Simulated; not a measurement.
Initial-state core-level shifts of neutral actinium when its valence configuration changes from [Rn] 6d1 7s2. Method: Dirac Kohn-Sham, PBE, spin-unpolarised, spherical densities, point nucleus; open shells are shared between the two j in proportion to 2j + 1; computed with a radial shooting solver on a logarithmic mesh with Libxc functionals. Shifts are changes of the shell-averaged eigenvalues in eV (positive: less bound).

| valence | 2p | 3p | 5p | 6s |
|---|---|---|---|---|
| 6d0.5 7s2 7p0.5 | -1.156 | -1.156 | -1.147 | -1.132 |
| 7s2 7p1 | -2.356 | -2.355 | -2.332 | -2.292 |
| 6d1 7s1 7p1 | -1.290 | -1.292 | -1.287 | -1.273 |
| 6d0.5 7s1.5 7p1 | -1.803 | -1.804 | -1.791 | -1.767 |
| 6d2 7s1 | +0.815 | +0.812 | +0.807 | +0.808 |
| 5f1 6d1 7s1 | +0.322 | +0.460 | +0.419 | -0.211 |
| 6d1.5 7s0.5 7p1 | -0.817 | -0.821 | -0.821 | -0.813 |

Run times: 8 timed runs behind this needed 0.19 to 1.7 s of wall time each (median 0.21 s), on one thread (processor not recorded).
